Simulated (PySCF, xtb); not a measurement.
B(H)3(OH2) (BH₅O), SMILES B.O (of its parts, which are bonded in the computed structure), neutral, multiplicity 1.

GFN2-xTB (xtb) at its own geometry gives an orbital gap of 8.94 eV and a dipole moment of 5.03 D.

Geometry: B3LYP-D3(BJ)/def2-TZVP.

Problem. What does PySCF with B3LYP/def2-TZVPD give? (The exact figures need the calculation; the answer reports its results.)

Solution. gap 6.83 eV (levels -8.05 and -1.22 eV), dipole 4.27 D.
